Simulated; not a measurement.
Reactions of C$_{2}$H$_{6}$AlFO (`[CH3][Al]([OH])[CH2]F`).

Gas-phase electronic energies from the program, PBE0-D4/def2-TZVP geometries. CBS: MP2 limit from def2 TZ/QZ plus the TZ coupled-cluster correction, frozen cores. This one scheme is used for every species. DFT in def2-TZVPP. B3LYP here is the variant with VWN-RPA as its local correlation; programs differ in this. Triplets are unrestricted, without spin–orbit coupling. For Se outer-core shells are correlated without core-valence functions, which leaves a few kJ/mol of doubt a bond. Scalar relativity is left out up to krypton. Each species was taken in one conformer, which may not be the lowest.

```tsv
reaction	CCSD(T)/CBS(def2) (eV)
`[CH3][Al]([OH])[CH2]F` → `[CH]F` + `[CH3][AlH][OH]`	3.91
`[CH3][Al]([OH])[CH2]F` + H₂Se → `[CH3][Al]([OH])[SeH]` + `CF`	?
`[CH3][Al]([OH])[CH2]F` + H–F → `[CH3][Al]([OH])[F]` + `CF`	?
`[CH3][Al]([OH])[CH2]F` → `[CH2]` (triplet) + `[CH3][Al]([OH])[F]`	1.68
`[CH3][Al]([OH])[CH2]F` + `N=O` → `[OH][AlH][CH2]F` + `CN=O`	0.32
`[CH3][Al]([OH])[CH2]F` → `C[O][AlH][CH2]F`	1.12
`[CH3][Al]([OH])[CH2]F` + CH₄ → `[CH3][Al]([CH3])[CH2]F` + H₂O	1.52
`[CH3][Al]([OH])[CH2]F` + H₂S → `FCS` + `[CH3][AlH][OH]`	?
`[CH3][Al]([OH])[CH2]F` + H₂S → `[OH][Al]([SH])[CH2]F` + CH₄	-1.19
`[CH3][Al]([OH])[CH2]F` + H₂O → `[CH3][Al]([OH])[OH]` + `CF`	-1.68
```

Task: Fill in the missing values. (An estimate is asked.)

Result: the program gave: `[CH3][Al]([OH])[CH2]F` + H₂Se → `[CH3][Al]([OH])[SeH]` + `CF`: -1.56 eV; `[CH3][Al]([OH])[CH2]F` + H–F → `[CH3][Al]([OH])[F]` + `CF`: -2.24 eV; `[CH3][Al]([OH])[CH2]F` + H₂S → `FCS` + `[CH3][AlH][OH]`: +0.23 eV.

Largest T1 diagnostic: 0.018, for `[CH]F`.

Wall-clock times of runs on species here (2 to 13 atoms): PBE0-D4/def2-TZVPP single point (20 runs), 0.15 to 4.3 s each; PBE0-D4/def2-TZVP relaxation (20 runs), 0.6 s to 2 min each; CCSD(T)/def2-TZVPP single point (20 runs), 0.25 s to 3.8 min each; PBE0-D4/def2-TZVP vibrational analysis (18 runs), 0.8 s to 2.6 min each. They ran on 2 to 4 threads of various AMD EPYC, Arm Neoverse and Intel Xeon processors (where recorded). Some hosts were shared, and the program was a development build.
